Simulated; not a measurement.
Harmonic vibrations of Cu(NH3)(NCS) (CH₃CuN₂S) by finite differences.

```yaml
crystal:
  periodic: [false, false, false]
  atoms:
    - {symbol: Cu, position_ang: [0.000288, 0.000506, 0.061891]}
    - {symbol: N, position_ang: [-0.004127, -0.016548, 1.985435]}
    - {symbol: H, position_ang: [0.800061, -0.530927, 2.376974]}
    - {symbol: H, position_ang: [-0.850022, -0.461832, 2.373752]}
    - {symbol: H, position_ang: [0.034829, 0.932584, 2.388225]}
    - {symbol: N, position_ang: [0.004330, 0.016302, -1.724235]}
    - {symbol: C, position_ang: [0.006087, 0.024376, -2.926477]}
    - {symbol: S, position_ang: [0.008555, 0.035538, -4.535555]}
basis:
  gaussian: {orbitals: def2-SVP}
hamiltonian: {xc: pbe, dispersion: d4}
scf: {omitted_lower_state_checks: [starts]}
phonons: {temperatures: {t_min: 298.15, t_max: 900, t_step: 200}}
```

```sh
$ dft run in.yaml --threads 2 --pin off --events-out ev --progress --plain --max-ram 32768MiB --backend cpu
```

Shortened log:

```
Functional definition: PBE
mean field -59514.85749488 eV, -2187.1306723177 hartree, gradient 5.2e-5 eV, S^2 0.000000; 0 other end points of the search recorded, 0 dependent functions left out
mean field -59514.85748490 eV, -2187.1306719508 hartree, gradient 9.1e-7 eV, S^2 0.000000; 0 other end points of the search recorded, 0 dependent functions left out
mean field -59514.85748461 eV, -2187.1306719400 hartree, gradient 1.3e-6 eV, S^2 0.000000; 0 other end points of the search recorded, 0 dependent functions left out
mean field -59514.85748515 eV, -2187.1306719598 hartree, gradient 1.4e-6 eV, S^2 0.000000; 0 other end points of the search recorded, 0 dependent functions left out
mean field -59514.85748435 eV, -2187.1306719306 hartree, gradient 1.1e-6 eV, S^2 0.000000; 0 other end points of the search recorded, 0 dependent functions left out
mean field -59514.85744014 eV, -2187.1306703058 hartree, gradient 2.5e-6 eV, S^2 0.000000; 0 other end points of the search recorded, 0 dependent functions left out
mean field -59514.85737628 eV, -2187.1306679592 hartree, gradient 2.5e-6 eV, S^2 0.000000; 0 other end points of the search recorded, 0 dependent functions left out
mean field -59514.85731031 eV, -2187.1306655346 hartree, gradient 2.5e-6 eV, S^2 0.000000; 0 other end points of the search recorded, 0 dependent functions left out
mean field -59514.85731029 eV, -2187.1306655339 hartree, gradient 2.2e-6 eV, S^2 0.000000; 0 other end points of the search recorded, 0 dependent functions left out
mean field -59514.85730945 eV, -2187.1306655032 hartree, gradient 1.0e-6 eV, S^2 0.000000; 0 other end points of the search recorded, 0 dependent functions left out
mean field -59514.85731116 eV, -2187.1306655658 hartree, gradient 2.6e-6 eV, S^2 0.000000; 0 other end points of the search recorded, 0 dependent functions left out
mean field -59514.85744447 eV, -2187.1306704650 hartree, gradient 2.5e-6 eV, S^2 0.000000; 0 other end points of the search recorded, 0 dependent functions left out
mean field -59514.85734083 eV, -2187.1306666565 hartree, gradient 2.9e-6 eV, S^2 0.000000; 0 other end points of the search recorded, 0 dependent functions left out
mean field -59514.85740994 eV, -2187.1306691961 hartree, gradient 1.6e-6 eV, S^2 0.000000; 0 other end points of the search recorded, 0 dependent functions left out
mean field -59514.85741123 eV, -2187.1306692434 hartree, gradient 1.6e-6 eV, S^2 0.000000; 0 other end points of the search recorded, 0 dependent functions left out
mean field -59514.85745172 eV, -2187.1306707314 hartree, gradient 2.8e-6 eV, S^2 0.000000; 0 other end points of the search recorded, 0 dependent functions left out
mean field -59514.85745063 eV, -2187.1306706913 hartree, gradient 1.3e-6 eV, S^2 0.000000; 0 other end points of the search recorded, 0 dependent functions left out
mean field -59514.85747343 eV, -2187.1306715291 hartree, gradient 1.5e-6 eV, S^2 0.000000; 0 other end points of the search recorded, 0 dependent functions left out
mean field -59514.85746615 eV, -2187.1306712618 hartree, gradient 1.5e-6 eV, S^2 0.000000; 0 other end points of the search recorded, 0 dependent functions left out
mean field -59514.85740390 eV, -2187.1306689740 hartree, gradient 1.6e-6 eV, S^2 0.000000; 0 other end points of the search recorded, 0 dependent functions left out
mean field -59514.85740265 eV, -2187.1306689283 hartree, gradient 1.6e-6 eV, S^2 0.000000; 0 other end points of the search recorded, 0 dependent functions left out
mean field -59514.85745870 eV, -2187.1306709881 hartree, gradient 2.6e-6 eV, S^2 0.000000; 0 other end points of the search recorded, 0 dependent functions left out
mean field -59514.85745773 eV, -2187.1306709522 hartree, gradient 1.2e-6 eV, S^2 0.000000; 0 other end points of the search recorded, 0 dependent functions left out
mean field -59514.85747370 eV, -2187.1306715390 hartree, gradient 1.6e-6 eV, S^2 0.000000; 0 other end points of the search recorded, 0 dependent functions left out
mean field -59514.85746641 eV, -2187.1306712714 hartree, gradient 1.5e-6 eV, S^2 0.000000; 0 other end points of the search recorded, 0 dependent functions left out
mean field -59514.85747906 eV, -2187.1306717361 hartree, gradient 2.2e-6 eV, S^2 0.000000; 0 other end points of the search recorded, 0 dependent functions left out
mean field -59514.85747917 eV, -2187.1306717400 hartree, gradient 2.2e-6 eV, S^2 0.000000; 0 other end points of the search recorded, 0 dependent functions left out
mean field -59514.85738296 eV, -2187.1306682047 hartree, gradient 1.7e-6 eV, S^2 0.000000; 0 other end points of the search recorded, 0 dependent functions left out
mean field -59514.85738422 eV, -2187.1306682510 hartree, gradient 1.8e-6 eV, S^2 0.000000; 0 other end points of the search recorded, 0 dependent functions left out
mean field -59514.85747245 eV, -2187.1306714934 hartree, gradient 1.6e-6 eV, S^2 0.000000; 0 other end points of the search recorded, 0 dependent functions left out
mean field -59514.85746523 eV, -2187.1306712278 hartree, gradient 1.5e-6 eV, S^2 0.000000; 0 other end points of the search recorded, 0 dependent functions left out
mean field -59514.85748558 eV, -2187.1306719759 hartree, gradient 2.5e-6 eV, S^2 0.000000; 0 other end points of the search recorded, 0 dependent functions left out
mean field -59514.85748703 eV, -2187.1306720291 hartree, gradient 2.5e-6 eV, S^2 0.000000; 0 other end points of the search recorded, 0 dependent functions left out
mean field -59514.85748414 eV, -2187.1306719228 hartree, gradient 2.5e-6 eV, S^2 0.000000; 0 other end points of the search recorded, 0 dependent functions left out
mean field -59514.85748844 eV, -2187.1306720809 hartree, gradient 2.5e-6 eV, S^2 0.000000; 0 other end points of the search recorded, 0 dependent functions left out
mean field -59514.85712629 eV, -2187.1306587720 hartree, gradient 2.5e-6 eV, S^2 0.000000; 0 other end points of the search recorded, 0 dependent functions left out
mean field -59514.85716200 eV, -2187.1306600844 hartree, gradient 2.5e-6 eV, S^2 0.000000; 0 other end points of the search recorded, 0 dependent functions left out
mean field -59514.85747365 eV, -2187.1306715374 hartree, gradient 2.5e-6 eV, S^2 0.000000; 0 other end points of the search recorded, 0 dependent functions left out
mean field -59514.85747252 eV, -2187.1306714957 hartree, gradient 2.5e-6 eV, S^2 0.000000; 0 other end points of the search recorded, 0 dependent functions left out
mean field -59514.85747498 eV, -2187.1306715861 hartree, gradient 2.5e-6 eV, S^2 0.000000; 0 other end points of the search recorded, 0 dependent functions left out
mean field -59514.85747116 eV, -2187.1306714457 hartree, gradient 2.5e-6 eV, S^2 0.000000; 0 other end points of the search recorded, 0 dependent functions left out
mean field -59514.85706402 eV, -2187.1306564839 hartree, gradient 2.4e-6 eV, S^2 0.000000; 0 other end points of the search recorded, 0 dependent functions left out
mean field -59514.85711753 eV, -2187.1306584502 hartree, gradient 2.5e-6 eV, S^2 0.000000; 0 other end points of the search recorded, 0 dependent functions left out
mean field -59514.85749067 eV, -2187.1306721629 hartree, gradient 2.2e-6 eV, S^2 0.000000; 0 other end points of the search recorded, 0 dependent functions left out
mean field -59514.85749051 eV, -2187.1306721569 hartree, gradient 7.1e-7 eV, S^2 0.000000; 0 other end points of the search recorded, 0 dependent functions left out
mean field -59514.85749082 eV, -2187.1306721684 hartree, gradient 2.6e-6 eV, S^2 0.000000; 0 other end points of the search recorded, 0 dependent functions left out
mean field -59514.85749035 eV, -2187.1306721510 hartree, gradient 6.9e-7 eV, S^2 0.000000; 0 other end points of the search recorded, 0 dependent functions left out
mean field -59514.85731732 eV, -2187.1306657922 hartree, gradient 2.5e-6 eV, S^2 0.000000; 0 other end points of the search recorded, 0 dependent functions left out
mean field -59514.85741726 eV, -2187.1306694651 hartree, gradient 2.5e-6 eV, S^2 0.000000; 0 other end points of the search recorded, 0 dependent functions left out
Total energy: -59515.02416159 eV, -2187.1367972061 hartree
Atom 0 at     0.000288     0.000506     0.061891 Å, force     0.000089     0.000285    -0.003533 eV/Å
Atom 1 at    -0.004127    -0.016548     1.985435 Å, force     0.000005     0.000014     0.006425 eV/Å
Atom 2 at     0.800061    -0.530927     2.376974 Å, force    -0.001800     0.001148     0.000001 eV/Å
Atom 3 at    -0.850022    -0.461832     2.373752 Å, force     0.001894     0.000992     0.000008 eV/Å
Atom 4 at     0.034829     0.932584     2.388225 Å, force    -0.000086    -0.002147    -0.000029 eV/Å
Atom 5 at     0.004330     0.016302    -1.724235 Å, force    -0.000315    -0.000952     0.000528 eV/Å
Atom 6 at     0.006087     0.024376    -2.926477 Å, force     0.000214     0.000706    -0.002937 eV/Å
Atom 7 at     0.008555     0.035538    -4.535555 Å, force    -0.000000    -0.000046    -0.000463 eV/Å
Dipole moment:    -0.005319    -0.021277     2.543487 e Å
Vibrations: 48.39 48.39 156.20 156.21 328.37 458.05 458.05 486.27 617.32 617.33 938.16 1188.67 1576.88 1576.91 2126.38 3362.32 3460.14 3460.15 cm⁻¹, zero-point energy 1.305814 eV
Checks for a lower state left out: starts
```

Hardware: 2 threads of AMD EPYC 7R13 on a shared host. Wall time 69 s.
